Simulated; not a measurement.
Species: Es2+. Configuration: [Xe] 4f14 5d10 5f11 6p6 6f2 (not the ground configuration).

Calculated with a radial shooting solver on a logarithmic mesh with Libxc functionals: Dirac Kohn-Sham, PBE, spin-unpolarised, spherical densities, finite nucleus; open shells fill j = l - 1/2 first; Fermi nuclear charge, rms radius 5.85 fm (estimated from 0.836 A^(1/3) + 0.57 fm).

Energy parts (eV):
part                       energy
total                  -924193.69
kinetic                1181007.84
electron-nucleus      -2428448.76
Hartree                 338179.86
exchange-correlation    -14932.63

Orbitals (lengths in bohr, moments of r in powers of bohr; r(max) is where P^2 peaks; r(90%) holds 90 % of the orbital's charge):
| orbital | occ. | eigenvalue (eV) | <r^4> | <r> | r(max) | r(90%) | small-component weight |
|---|---|---|---|---|---|---|---|
| 1s1/2 | 2 | -138620.9 | 1.315e-07 | 0.01220 | 0.007067 | 0.0228 | 1.51e-01 |
| 2s1/2 | 2 | -26665.14 | 0.00001713 | 0.05032 | 0.04325 | 0.0801 | 3.62e-02 |
| 2p1/2 | 2 | -25818.44 | 9.522e-06 | 0.04025 | 0.03013 | 0.0689 | 3.65e-02 |
| 2p3/2 | 4 | -20269.25 | 0.00002060 | 0.05148 | 0.04002 | 0.0838 | 2.98e-02 |
| 3s1/2 | 2 | -6907.953 | 0.0006080 | 0.1315 | 0.1226 | 0.195 | 1.26e-02 |
| 3p1/2 | 2 | -6512.136 | 0.0005067 | 0.1229 | 0.1129 | 0.187 | 1.26e-02 |
| 3p3/2 | 4 | -5209.134 | 0.0008867 | 0.1430 | 0.1323 | 0.214 | 1.06e-02 |
| 3d3/2 | 4 | -4583.867 | 0.0005501 | 0.1227 | 0.1011 | 0.191 | 1.05e-02 |
| 3d5/2 | 6 | -4331.522 | 0.0006421 | 0.1285 | 0.1062 | 0.198 | 1.00e-02 |
| 4s1/2 | 2 | -1855.281 | 0.01189 | 0.2839 | 0.2720 | 0.407 | 4.70e-03 |
| 4p1/2 | 2 | -1670.983 | 0.01185 | 0.2809 | 0.2671 | 0.407 | 4.60e-03 |
| 4p3/2 | 4 | -1318.933 | 0.01947 | 0.3193 | 0.3039 | 0.461 | 3.84e-03 |
| 4d3/2 | 4 | -1027.060 | 0.01956 | 0.3132 | 0.2906 | 0.463 | 3.63e-03 |
| 4d5/2 | 6 | -964.1945 | 0.02230 | 0.3243 | 0.3008 | 0.478 | 3.45e-03 |
| 4f5/2 | 6 | -579.5679 | 0.02106 | 0.3076 | 0.2516 | 0.473 | 3.11e-03 |
| 4f7/2 | 8 | -562.2241 | 0.02242 | 0.3129 | 0.2560 | 0.480 | 3.04e-03 |
| 5s1/2 | 2 | -448.2835 | 0.1964 | 0.5789 | 0.5546 | 0.816 | 1.62e-03 |
| 5p1/2 | 2 | -372.5299 | 0.2273 | 0.5966 | 0.5661 | 0.848 | 1.51e-03 |
| 5p3/2 | 4 | -282.3567 | 0.3783 | 0.6776 | 0.6398 | 0.963 | 1.23e-03 |
| 5d3/2 | 4 | -171.2314 | 0.5868 | 0.7424 | 0.6787 | 1.08 | 1.01e-03 |
| 5d5/2 | 6 | -157.8488 | 0.6804 | 0.7700 | 0.7019 | 1.12 | 9.52e-04 |
| 6p1/2 | 2 | -65.5020 | 6.653 | 1.382 | 1.250 | 1.98 | 3.33e-04 |
| 6p3/2 | 4 | -50.1206 | 12.14 | 1.606 | 1.445 | 2.30 | 2.47e-04 |
| 5f5/2 | 6 | -36.8250 | 3.499 | 1.063 | 0.8355 | 1.67 | 5.24e-04 |
| 5f7/2 | 5 | -34.8920 | 3.925 | 1.091 | 0.8524 | 1.72 | 5.00e-04 |
| 6f5/2 | 2 | -7.3681 | 1109 | 4.914 | 4.397 | 7.17 | 2.43e-05 |
| 6f7/2 | 0 | -7.3133 | 1146 | 4.961 | 4.445 | 7.23 | 2.43e-05 |

The highest occupied level is 6f5/2 at -7.368 eV. The electron density at the nucleus is 1.12e+07 e/bohr^3. Summed over all electrons, <r^2> = 99.43 bohr^2, which gives a Langevin (diamagnetic) susceptibility term of -78.8 x 10^-6 cm^3/mol.

Run time: the calculation behind this took 0.21 s on one thread (processor not recorded).
